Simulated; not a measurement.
Consider the formal exchange of groups at a C–Sn bond: `C=[CH][SnH2][CH3]` + `C#C[SeH]` → `C=CC#C[SeH]` + `[CH3][SnH3]`.

Calculated with an electronic-structure code (gas phase, PBE0-D4/def2-TZVP geometries, no zero-point term in ΔE). CCSD(T)/CBS is the MP2 limit (def2-TZVPP, def2-QZVPP) plus CCSD(T) − MP2 in def2-TZVPP, frozen cores. DFT in def2-TZVPP. B3LYP here is the variant with VWN-RPA as its local correlation; programs differ in this. def2 core potentials past Kr. For Se, Sn outer-core shells are correlated without core-valence functions, which leaves a few kJ/mol of doubt a bond. Scalar relativity is left out up to krypton. One conformer a species, not always the lowest.

`C=[CH][SnH2][CH3]`:

```xyz
12

C     0.421    1.411    1.410
C    -0.526    1.434    0.480
Sn   -0.803   -0.158   -0.907
C     0.668   -1.657   -0.502
H     1.111    0.578    1.518
H     0.556    2.228    2.116
H    -1.183    2.299    0.428
H    -2.381   -0.805   -0.741
H    -0.637    0.430   -2.507
H     0.552   -2.031    0.516
H     1.669   -1.240   -0.615
H     0.554   -2.489   -1.196
```

`C#C[SeH]`:

Cartesian coordinates in Å:
```
C 1.005 -0.291 -0.781
C -0.027 -0.175 -0.173
Se -1.646 -0.106 0.662
H 1.922 -0.385 -1.312
H -1.255 0.956 1.603
```

`C=CC#C[SeH]`:

Cartesian coordinates in Å:
```
C -0.868 0.042 1.746
C 0.315 -0.062 1.138
C 0.511 -0.046 -0.260
C 0.699 -0.034 -1.455
Se 1.117 -0.032 -3.223
H -1.787 0.150 1.183
H -0.936 0.022 2.826
H 1.218 -0.169 1.735
H -0.270 0.129 -3.691
```

`[CH3][SnH3]`:

Z-matrix (Å, degrees):
```
C
Sn 1 2.140
H 1 1.090 2 110.0
H 1 1.090 2 110.0 3 -120.0
H 1 1.090 2 110.0 3 120.0
H 2 1.709 1 110.1 3 -59.7
H 2 1.709 1 110.1 3 -179.7
H 2 1.709 1 110.1 3 60.3
```

```csv
level,ΔE (kJ/mol)
ωB97X-V,-18.8
ωB97M-V,-16.7
B3LYP,-32.2
MP2/CBS(def2),-10.4
```

**Question.** What does CCSD(T)/CBS give? (An estimate is asked.)

**Answer.** The calculation gave: -9.2 kJ/mol. The listed levels differ from it by -9.6, -7.5, -23.0, -1.2 kJ/mol.

Largest T1 diagnostic among the species: 0.012.

The D4 term adds +4.1 kJ/mol with B3LYP and +2.2 kJ/mol with PBE0; it sums over pairs of atoms, weighted by their polarisabilities, and B3LYP, whose exchange is more repulsive, gets the larger term. From PBE to PBE0 (25 % exact exchange), in def2-TZVPP and without D4, ΔE moves by +3.9 kJ/mol.

CCSD(T)/CBS has its own doubt, a few kJ/mol and more with outer-core shells, so smaller differences from it don't rank the levels.

Wall times of runs on species here (5 to 12 atoms): PBE0-D4/def2-TZVPP single point (4 runs), 0.95 to 2.6 s each; B97M-V/def2-TZVPP single point (3 runs), 2.5 to 4.5 s each; wB97M-V/def2-TZVPP single point (4 runs), 3.3 to 9.5 s each; MP2/def2-QZVPP single point (4 runs), 4.7 to 20 s each; PBE0-D4/def2-TZVP vibrational analysis (3 runs), 30 s to 1.9 min each; CCSD(T)/def2-TZVPP single point (4 runs), 12 s to 2.3 min each. They ran on 2 to 4 threads of various AMD EPYC, Arm Neoverse and Intel Xeon processors (where recorded). Some hosts were shared, so the times are rough. The program was a development build.
